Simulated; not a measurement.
`C[Si](F)(F)C#N` + HCl → `C[Si](F)(Cl)C#N` + H–F at 298.15 K and 1 bar (ligand exchange at the Si–F bond).

Isolated molecules relaxed with PBE0-D4/def2-TZVP; ΔE leaves out vibrations. CCSD(T)/CBS is the MP2 limit (def2-TZVPP, def2-QZVPP) plus CCSD(T) − MP2 in def2-TZVPP, frozen cores. This one scheme is used for every species.

```csv
species,CCSD(T)/CBS energy (Eh),H − E (kJ/mol),S (J/(mol·K))
`C[Si](F)(F)C#N`,-621.42890,157.8,352.4
HCl,-460.38127,26.6,186.8
`C[Si](F)(Cl)C#N`,-981.39630,155.5,363.6
H–F,-100.39570,33.5,173.6
```

H − E and S are ideal-gas, rigid-rotor, harmonic terms from PBE0-D4/def2-TZVP, for one conformer and one mirror image of each species. 1 Eh = 2625.50 kJ/mol, R = 8.31446 J/(mol·K).

By hand: ΔE, ΔH, ΔS and ΔG.

ΔE = (-981.39630) + (-100.39570) − (-621.42890) − (-460.38127) = 0.01817 Eh = 47.7 kJ/mol. Δ(H − E) = 155.5 + 33.5 − 157.8 − 26.6 = 4.6, so ΔH = 52.3 kJ/mol. ΔS = 363.6 + 173.6 − 352.4 − 186.8 = -2.0 J/(mol·K). ΔG = 52.3 − 298.15 × (-2.0)/1000 = 52.9 kJ/mol.

By hand: the equilibrium constant, and the temperature at which ΔG would vanish if ΔH and ΔS stayed fixed.

log₁₀ K = −ΔG/(RT ln 10) = -9.3. ΔH and −TΔS have one sign here, so there is no such temperature.

The number of gas molecules stays the same, so ΔS is small and ΔH decides. A doubt of 5 kJ/mol in ΔE shifts log₁₀ K by 0.9 here. Other conformers and mirror images would add mixing entropy, several J/(mol·K) or more a flexible species. These are equilibria of isolated gas molecules and say nothing of rates. Largest T1 diagnostic: 0.012 (customary marks: 0.02 for closed shells, 0.045 for open ones).

ΔS is within the doubt of such terms, so its sign, and with it that verdict, could turn.

Wall-clock times of runs on species here (2 to 9 atoms): CCSD(T)/def2-QZVPP single point (2 runs), 0.75 to 0.95 s each on 2 threads; PBE0-D4/def2-TZVP vibrational analysis (4 runs), 1.2 s to 1.8 min each on 2 to 4 threads, plus one NVIDIA H100 GPU for one of the runs. They ran on AMD EPYC 7R13 or Arm Neoverse V2 (where recorded). Some hosts and some GPUs were shared, so the times are rough. The program was a development build.
